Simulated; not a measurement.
`CO[CH2][AlH][CH3]` + `CC(=N)[SiH3]` → `C/N=C(\C)[SiH3]` + `CO[CH2][AlH2]`  (substitution at a C–Al bond)

Gas-phase electronic energies from the program, PBE0-D4/def2-TZVP geometries. CBS: MP2 limit from def2 TZ/QZ plus the TZ coupled-cluster correction, frozen cores. DFT in def2-TZVPP. One conformer a species, not always the lowest.

`CO[CH2][AlH][CH3]`:

Cartesian coordinates in Å:
```
C 1.133 0.896 -1.283
O 0.963 -0.487 -1.267
C -0.408 -0.850 -1.172
Al -1.210 -0.558 0.623
C -0.119 -0.007 2.145
H 2.203 1.104 -1.321
H 0.717 1.371 -0.378
H 0.649 1.355 -2.157
H -0.455 -1.926 -1.386
H -0.987 -0.378 -1.985
H -2.766 -0.862 0.798
H -0.327 -0.617 3.029
H 0.950 -0.068 1.929
H -0.342 1.029 2.425
```

`CC(=N)[SiH3]`:

```xyz
11

C    -0.819    1.308    0.031
C    -0.358   -0.068    0.402
N    -0.941   -0.674    1.357
Si    1.078   -0.832   -0.581
H     0.002    2.026    0.125
H    -1.644    1.614    0.676
H    -1.143    1.336   -1.014
H    -0.539   -1.599    1.515
H     1.346   -2.183   -0.023
H     2.296    0.014   -0.468
H     0.722   -0.941   -2.022
```

`C/N=C(\C)[SiH3]`:

Cartesian coordinates in Å:
```
C -0.005 1.107 1.782
N 0.542 0.961 0.451
C 0.134 -0.002 -0.275
C -0.891 -1.019 0.153
Si 0.898 -0.121 -1.996
H 0.425 1.990 2.256
H -1.096 1.219 1.767
H 0.222 0.236 2.409
H -0.562 -1.545 1.056
H -1.841 -0.531 0.396
H -1.080 -1.762 -0.623
H 1.874 0.972 -2.211
H -0.184 -0.058 -3.019
H 1.563 -1.446 -2.148
```

`CO[CH2][AlH2]`:

Z-matrix (Å, degrees):
```
C
O 1 1.401
H 1 1.099 2 111.4
H 1 1.091 2 107.8 3 119.6
H 1 1.100 2 111.4 3 -120.8
C 2 1.411 1 112.8 3 60.4
Al 6 1.971 2 111.2 1 -180.0
H 6 1.106 2 110.7 1 -57.6
H 6 1.106 2 110.7 1 57.7
H 7 1.585 6 122.0 2 0.1
H 7 1.591 6 117.2 2 -179.9
```

```
             level  ΔE (eV)
            PBE-D4     0.73
               PBE     0.73
            r2SCAN     0.75
     HF/def2-TZVPP     0.60
   CCSD/def2-TZVPP     0.68
     HF/def2-QZVPP     0.59
SCS-MP2/def2-QZVPP     0.66
     MP2/CBS(def2)     0.71
```

(1) What does CCSD(T)/CBS give? (Best estimate.)

Largest T1 diagnostic among the species: 0.012.

Answers

(1) The calculation gave: +0.71 eV. The listed levels differ from it by 0.02, 0.02, 0.04, -0.11, -0.03, -0.12, -0.05, 0.00 eV.

In def2-TZVPP, CCSD(T) changes the Hartree–Fock value by +0.10 eV (the triples alone add +0.01 eV) and MP2 changes it by +0.10 eV.

CCSD(T)/CBS has its own doubt, a few kJ/mol and more with outer-core shells, so smaller differences from it don't rank the levels.

Wall times of runs on species here (11 to 14 atoms): PBE-D4/def2-TZVPP single point (4 runs), 3.1 to 3.8 s each; PBE0-D4/def2-TZVPP single point (4 runs), 3.5 to 4.2 s each; MP2/def2-QZVPP single point (4 runs), 30 to 43 s each; PBE0-D4/def2-TZVP relaxation (4 runs), 31 to 54 s each; PBE0-D4/def2-TZVP vibrational analysis (3 runs), 3.2 to 3.9 min each; CCSD(T)/def2-TZVPP single point (4 runs), 4.5 to 7.9 min each. They ran on 2 to 4 threads of Arm Neoverse V1 (where recorded). Some hosts were shared with other jobs. The program was a development build.
